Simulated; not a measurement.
`F[CH]([SiH3])[ZnH]` and `F[SiH2]C(F)[SiH3]` differ in one atom or group.

PBE0-D4/def2-TZVP geometries, multiplicity 1. Each molecule was computed in one conformer, which needn't be the lowest.

Scalar relativity is left out up to krypton.

```csv
property,`F[CH]([SiH3])[ZnH]`
size of the dipole moment (PBE/def2-TZVPP) / D,1.24
HOMO–LUMO gap (PBE/def2-TZVPP) / eV,4.40
LUMO energy (PBE0/def2-TZVPP) / eV,-0.93
LUMO energy (ωB97M-V/def2-TZVPP) / eV,0.53
HOMO–LUMO gap (ωB97M-V/def2-TZVPP) / eV,10.05
HOMO energy (PBE/def2-TZVPP) / eV,-6.12
```

Task: Give the same properties after the change, and the shifts. (Estimate.)

Result: the program gave:
```json
{"property": "size of the dipole moment (PBE/def2-TZVPP) / D", "`F[SiH2]C(F)[SiH3]`": "0.42", "shift": "-0.82"}
{"property": "HOMO–LUMO gap (PBE/def2-TZVPP) / eV", "`F[SiH2]C(F)[SiH3]`": "5.62", "shift": "1.22"}
{"property": "LUMO energy (PBE0/def2-TZVPP) / eV", "`F[SiH2]C(F)[SiH3]`": "-0.52", "shift": "0.41"}
{"property": "LUMO energy (ωB97M-V/def2-TZVPP) / eV", "`F[SiH2]C(F)[SiH3]`": "1.30", "shift": "0.77"}
{"property": "HOMO–LUMO gap (ωB97M-V/def2-TZVPP) / eV", "`F[SiH2]C(F)[SiH3]`": "12.06", "shift": "2.01"}
{"property": "HOMO energy (PBE/def2-TZVPP) / eV", "`F[SiH2]C(F)[SiH3]`": "-7.10", "shift": "-0.98"}
```

With PBE0 the HOMO falls by 1.19 eV and the LUMO rises by 0.41 eV, so the gap widens by about 1.60 eV. PBE moves the HOMO by -0.98 eV and ωB97M-V by -1.24 eV. Dipoles are sizes alone; their direction can turn.

Positive LUMOs are unbound, so they and the gaps depend on the basis.

Wall-clock times of runs on species here (9 to 11 atoms): PBE0-D4/def2-TZVPP single point (2 runs), 2.4 to 3.3 s each; B97M-V/def2-TZVPP single point, 12 s; wB97M-V/def2-TZVPP single point (2 runs), 9.5 to 14 s each; PBE0-D4/def2-TZVP relaxation (2 runs), 18 to 26 s each; PBE0-D4/def2-TZVP vibrational analysis, 2.2 min. They ran on 4 threads of Arm Neoverse V1 or Arm Neoverse V2 (where recorded). Some hosts were shared with other jobs. The program was a development build.
